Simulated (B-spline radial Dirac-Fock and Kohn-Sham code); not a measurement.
**Electron momentum distribution of Th²²⁺: Compton profiles**

System: the Th²²⁺ ion, 1s2 2s2 2p6 3s2 3p6 3d10 4s2 4p6 4d10 4f14 5s2 5p6.

Input of the calculation (task.json; shells as n, l, electrons):

```json
{"items": [{
  "Z": 90,
  "q": 22,
  "cfg": [[1, 0, 2], [2, 0, 2], [2, 1, 6], [3, 0, 2], [3, 1, 6], [3, 2, 10], [4, 0, 2], [4, 1, 6], [4, 2, 10], [4, 3, 14], [5, 0, 2], [5, 1, 6]],
  "A": 232,
  "rrms": 5.7848,
  "do": ["scatter"],
  "s": [0.0, 0.05, 0.1, 0.15, 0.2, 0.25, 0.3, 0.35, 0.4, 0.45, 0.5, 0.6, 0.7, 0.8, 0.9, 1.0, 1.1, 1.2, 1.4, 1.6, 1.8, 2.0, 2.5, 3.0, 3.5, 4.0, 5.0, 6.0],
  "pz": [0, 0.1, 0.13, 0.18, 0.24, 0.32, 0.43, 0.58, 0.78, 1.0, 1.4, 1.9, 2.5, 3.4, 4.5, 6.1, 8.1, 11.0, 15.0, 20.0, 26.0],
  "hv_scatter": [1000, 5000, 17479.3, 30000, 50000, 100000, 200000, 500000]
}]}
```

Command: `python xray_run.py task.json out`

The computed values come from a B-spline atomic structure program: the impulse approximation on Dirac-Fock densities. pz is in atomic units of momentum; subshell profiles are per electron, for a selection of subshells; open shells are spread over both j values by their weights.

```csv
pz,J total,J 2s1/2,J 2p1/2,J 3s1/2,J 5p3/2
0,4.149,0.0275,0.0133,0.0602,0.158
0.24,4.140,0.0275,0.0133,0.0602,0.158
0.32,4.134,0.0275,0.0133,0.0601,0.158
0.43,4.121,0.0275,0.0133,0.0600,0.158
0.58,4.098,0.0275,0.0133,0.0599,0.158
0.78,4.055,0.0275,0.0133,0.0596,0.157
1,3.992,0.0275,0.0133,0.0592,0.154
1.4,3.839,0.0274,0.0133,0.0582,0.144
1.9,3.586,0.0272,0.0133,0.0565,0.122
2.5,3.247,0.0270,0.0133,0.0539,0.0856
3.4,2.803,0.0265,0.0133,0.0491,0.0383
4.5,2.437,0.0258,0.0132,0.0422,0.0165
6.1,1.991,0.0245,0.0132,0.0315,0.0144
8.1,1.429,0.0224,0.0132,0.0198,0.00723
11,0.8853,0.0189,0.0130,0.00919,0.00175
15,0.5190,0.0138,0.0124,0.00486,0.00142
20,0.2946,0.00838,0.0112,0.00457,0.000539
26,0.1650,0.00405,0.00922,0.00330,0.000131
```

J(0) = 4.149. The 5p3/2 subshell gives the largest part, 15 %.

Mean momentum ⟨p⟩ by subshell (a.u.): 1s1/2 107, 2s1/2 38.0, 2p1/2 49.4, 2p3/2 40.3, 3s1/2 18.9, 3p1/2 22.5, 3p3/2 19.8, 3d3/2 23.8, 3d5/2 22.9, 4s1/2 10.1, 4p1/2 11.4, 4p3/2 10.3, 4d3/2 11.5, 4d5/2 11.2, 4f5/2 12.2, 4f7/2 12.1, 5s1/2 5.42, 5p1/2 5.88, 5p3/2 5.45.
